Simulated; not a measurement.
Program: an electronic-structure code.

Input:

```yaml
crystal:
  periodic: [false, false, false]
  atoms:
    - { symbol: C, position_ang: [-0.978557, -1.123086, 0.402243] }
    - { symbol: C, position_ang: [0.022723, -0.24338, -0.319521] }
    - { symbol: O, position_ang: [0.351734, -0.754251, -1.582945] }
    - { symbol: C, position_ang: [1.239257, 0.183992, 0.557237] }
    - { symbol: O, position_ang: [1.025686, 1.567592, 0.811814] }
    - { symbol: Ge, position_ang: [-0.368713, 1.708478, -0.346006] }
    - { symbol: H, position_ang: [-1.886365, -1.265708, -0.203128] }
    - { symbol: H, position_ang: [-0.538971, -2.119902, 0.596644] }
    - { symbol: H, position_ang: [-1.270563, -0.701203, 1.375877] }
    - { symbol: H, position_ang: [0.575204, -1.688102, -1.481546] }
    - { symbol: H, position_ang: [1.311202, -0.375358, 1.509526] }
    - { symbol: H, position_ang: [2.170257, 0.0145, -0.016231] }
    - { symbol: H, position_ang: [-1.638633, 2.254301, 0.339287] }
    - { symbol: H, position_ang: [-0.027161, 2.512828, -1.61425] }
magnetization:
  spin_polarized: true
  initial_magnetization: 1
basis:
  gaussian: { orbitals: def2-SVP }
hamiltonian:
  xc: pbe0
neb:
  order_check: false
  images: 7
  f_tol: 0.03
  max_iterations: 8
  initial_path: linear
  final_atoms:
    - { symbol: C, position_ang: [-0.9652891, -1.13334702, 0.39945646] }
    - { symbol: C, position_ang: [0.05284293, -0.25895938, -0.30535068] }
    - { symbol: O, position_ang: [0.47805886, -0.82329494, -1.51612418] }
    - { symbol: C, position_ang: [1.195329, 0.25550755, 0.62208015] }
    - { symbol: O, position_ang: [0.91412906, 1.63957768, 0.79647619] }
    - { symbol: Ge, position_ang: [-0.40162924, 1.67358185, -0.45811017] }
    - { symbol: H, position_ang: [-1.33263168, -0.67030725, 1.32783987] }
    - { symbol: H, position_ang: [-1.82718629, -1.33921649, -0.25298084] }
    - { symbol: H, position_ang: [-0.50864859, -2.10266298, 0.6762411] }
    - { symbol: H, position_ang: [0.7190181, -1.74375564, -1.35058832] }
    - { symbol: H, position_ang: [1.22951506, -0.25641151, 1.6028502] }
    - { symbol: H, position_ang: [2.16577306, 0.09759854, 0.11411507] }
    - { symbol: H, position_ang: [-1.73273809, 2.20529194, 0.1129128] }
    - { symbol: H, position_ang: [0.00055692, 2.42709865, -1.73981665] }
```

Command:

```bash
$ dft run input.yaml --threads 2 --pin off --max-ram 3072MiB --backend cpu --events-out ev --progress --plain --runs-dir out
```

Problem. Does this input run?

Solution. The input was rejected before any iteration.

```
Error: a molecule whose nuclei and cores have a total charge of 74 cannot have a net charge of 0 together with 1 unpaired electrons
```

Cost: the PBE0/def2-SVP path search behind this (14 atoms in its input) lasted 0.03 s of wall time on 2 threads of Arm Neoverse V1. The host was shared with other jobs. The program was a development build.
